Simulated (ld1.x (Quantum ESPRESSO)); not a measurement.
Building the RRKJ potential for astatine (PBE, scalar-relativistic).

astatine, norm-conserving RRKJ (Kleinman–Bylander form), made with ld1.x (Quantum ESPRESSO) 7.5 (PBE, scalar-relativistic). Core [Xe] 4f14 5d10, reference 6s2 6p4.5 (charge +0.5). Waves: 6s (bound): rc 1.80 bohr; 6d channel at 0.45 Ry: rc 1.75 bohr; 6p (bound): rc 2.20 bohr. Local part: the p channel. Core correction: Bessel-smoothed model core, default radius (core density twice the valence density). rho0 = 0.005.

Does the generator finish with these settings?

No. ld1.x (Quantum ESPRESSO) 7.5 stopped with "compute_chi: n is too large": the Bessel-function wave could not be built (negative determinant in compute_phi), and the routine for χ then failed on it.

The calculation behind this lasted 0.15 s of wall time on one thread (processor not recorded).
